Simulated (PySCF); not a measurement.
Work out the structure from these simulated measurements.

Formula: C4H10O2Si2.

| Item | Value |
| --- | --- |
| Dipole | 1.95 D [PBE0/pcSseg-1] |
| Rotational structure | rotational constants A, B, C: 2.411, 0.752, 0.704 GHz [GFN2-xTB] |
| NMR, other nuclei | isotropic shieldings of nuclei other than C and H, by class: 237 (1 O), 330 (1 O), 382 (1 Si), 393 (1 Si) ppm [GIAO PBE0/pcSseg-1] |
| 1H NMR | chemical shifts (computed TMS as zero) by class: 6.50 (1 H), 6.39 (1 H), 6.15 (1 H), 5.26 (1 H), 5.05 (1 H), 4.95 (3 H), 4.73 (1 H), 2.10 (1 H) ppm [GIAO PBE0/pcSseg-1] |
| 13C NMR | chemical shifts (computed TMS as zero) by class: 170.0 (1 C), 143.9 (1 C), 141.6 (1 C), 105.0 (1 C) ppm [GIAO PBE0/pcSseg-1] |

Electronic properties: PySCF, gas phase, density fitting. Levels stand in brackets. The structure is a single GFN2-xTB conformer in the gas phase; no vibrational or solvent corrections. NMR classes are plain means over equivalent atoms (diastereotopic ones count apart unless rotation or inversion swaps them), as if these changed places fast.

Task: Propose a structure and show how it fits.

Result: Numbering: `[CH2:1]=[CH:2][Si@@H:3]([OH:4])[C:5](=[CH2:6])[O:7][SiH3:8]`. Its formula, C4H10O2Si2, gives 2 degrees of unsaturation: 0 rings and 2 π bonds in the structure found. 4 carbons fall into 4 classes; from least to most shielded: vinylic carbon bearing oxygen [C5] (170.0 ppm), alkene CH carbon [C2] (143.9 ppm), terminal =CH2 carbon [C1] (141.6 ppm), terminal =CH2 carbon [C6] (105.0 ppm). Hydrogen classes from least to most shielded: 1 H on a terminal =CH2 carbon, C1 (6.50 ppm), 1 H on a terminal =CH2 carbon, C1 (6.39 ppm), 1 H on an alkene CH carbon, C2 (6.15 ppm), 1 H on an oxygen-bound silicon, Si3 (5.26 ppm), 1 H on a terminal =CH2 carbon, C6 (5.05 ppm), 3 H on an oxygen-bound silicon, Si8 (4.95 ppm), 1 H on a terminal =CH2 carbon, C6 (4.73 ppm), 1 H on a silanol oxygen, O4 (2.10 ppm). The other shieldings belong to: 237 ppm, silyl ether oxygen [O7]; 330 ppm, silanol oxygen [O4]; 382 ppm, oxygen-bound silicon [Si3]; 393 ppm, oxygen-bound silicon [Si8]. The optimised geometry has point group C1 and is an asymmetric top. Structure: `C=C[Si@@H](O)C(=C)O[SiH3]`. Computed isomers that give other values at the same levels: `O=C([SiH2]O[SiH3])C1CC1` (13C chemical shifts (computed TMS as zero) by class: 252.5 (1 C), 28.0 (1 C), 17.1 (2 C) ppm); `C[Si]1(OC=O)C[SiH2]C1` (13C chemical shifts (computed TMS as zero) by class: 165.2 (1 C), 6.7 (2 C), 2.7 (1 C) ppm); `CCO[Si@@H](O)C#C[SiH3]` (13C chemical shifts (computed TMS as zero) by class: 121.5 (1 C), 106.2 (1 C), 59.9 (1 C), 20.4 (1 C) ppm). The assignments are read from this structure; whether some other isomer fits the data as well wasn't checked. The mirror image fits equally.

Shape of the structure used: `[CH2:1]=[CH:2][Si@@H:3]([OH:4])[C:5](=[CH2:6])[O:7][SiH3:8]`: C1–C2–Si3–O4 0°, C2–Si3–C5–C6 70°, Si3–C5–O7–Si8 177°, H–O4–Si3–C2 111°.

Cost: 4 timed runs behind this (PBE0/pcSseg-1 NMR shielding; inputs of 18 atoms) needed 36 to 96 s of wall time each, on one thread of various Arm Neoverse and Intel Xeon processors. The hosts were shared with other jobs, which can slow a run.
